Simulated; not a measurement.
A set of 12 reactions (hydrogenolysis), with CCSD(T)/CBS values in kJ/mol:

```tsv
reaction	ΔE
`CC(C)CCO` + H₂ → `CC(C)C` + CH₃OH	-48.4
`OPS` + H₂ → `PS` + H₂O	-11.4
`C[B](Cl)[GeH3]` + H₂ → `C[BH][GeH3]` + HCl	83.2
`CBC#CCC` + H₂ → `C#CCC` + `BC`	44.4
`O=COC(F)[SiH3]` + H₂ → `O=COCF` + SiH₄	-49.6
`[CH3][GeH2][CH2]Cl` + H₂ → `[CH3][GeH3]` + `CCl`	-33.9
`FCB(Cl)O[SiH3]` + H₂ → `FCBCl` + `O[SiH3]`	122.6
`O=CB(S)Cl` + H₂ → `SBCl` + `C=O`	-29.0
`C[O][SnH]([CH3])[SeH]` + H₂ → `[CH3][SnH2][SeH]` + CH₃OH	15.9
`BO[SiH2]Br` + H₂ → `BO[SiH3]` + HBr	82.6
`C[O][Al]([NH2])[Cl]` + H₂ → `C[O][AlH][Cl]` + NH₃	68.6
`CC(C)[Si]O` + H₂ → `O[SiH]` + `CCC`	-26.1
```

Calculated with an electronic-structure code (gas phase, PBE0-D4/def2-TZVP geometries, no zero-point term in ΔE). CCSD(T)/CBS adds triple-zeta CCSD(T) − MP2 to the extrapolated MP2 energy (def2 sets, frozen cores). This one scheme is used for every species. Functionals use def2-TZVPP. B3LYP here is the variant with VWN-RPA as its local correlation; programs differ in this. def2 core potentials past Kr. For Br, Ge, Se, Sn outer-core shells are correlated without core-valence functions, which leaves a few kJ/mol of doubt a bond. Scalar relativity is left out up to krypton. One conformer a species, not always the lowest.

Question: Give the mean, mean absolute and largest difference (level minus CCSD(T)/CBS, kJ/mol) for: PBE-D4, PBE0-D4, ωB97X-V, B2PLYP, PBE, r2SCAN, PBE0, B3LYP, SCS-MP2/def2-TZVPP, CCSD(T)/def2-TZVPP, HF/def2-QZVPP, MP2/def2-QZVPP, SCS-MP2/def2-QZVPP, HF/CBS(def2). (An estimate is asked.)

Answer: The calculation gave: 
```
             level   mean  mean absolute  largest
            PBE-D4    3.2            5.8     15.2
           PBE0-D4   -1.9            3.8    -13.2
           ωB97X-V   -3.0            3.6     -7.6
            B2PLYP   -5.1            5.7    -10.0
               PBE   -3.1            6.7    -11.8
            r2SCAN    2.2            4.1     12.0
              PBE0   -7.5            8.0    -20.2
             B3LYP  -10.3           10.6    -17.8
SCS-MP2/def2-TZVPP   -2.4            2.7     -6.6
CCSD(T)/def2-TZVPP   -2.8            2.8     -7.5
     HF/def2-QZVPP  -24.2           24.2    -40.1
    MP2/def2-QZVPP    5.3            5.3      8.4
SCS-MP2/def2-QZVPP   -0.9            1.9     -3.9
      HF/CBS(def2)  -24.2           24.2    -40.1
```

The largest T1 diagnostic in the set is 0.016, for `O[SiH]` (customary mark 0.02).

CCSD(T)/CBS is a level of theory with its own doubt, and the functionals carry their triple-zeta basis error, so these figures describe this set and don't rank the functionals.

Wall-clock times of runs on species here (2 to 18 atoms): PBE-D4/def2-TZVPP single point (36 runs), 0.1 to 17 s each on 2 to 4 threads, plus one NVIDIA H100 GPU for 2 of the runs; wB97X-V/def2-TZVPP single point (36 runs), 0.15 to 38 s each on 2 to 4 threads, plus one NVIDIA H100 GPU for 2 of the runs; MP2/def2-QZVPP single point (22 runs), 4.2 to 90 s each on 2 to 4 threads, plus one NVIDIA H100 GPU for 2 of the runs; PBE0-D4/def2-TZVP vibrational analysis (29 runs), 0.15 s to 2.6 min each on 2 to 4 threads. They ran on various AMD EPYC, Arm Neoverse and Intel Xeon processors (where recorded). Some hosts and some GPUs were shared, and the program was a development build.
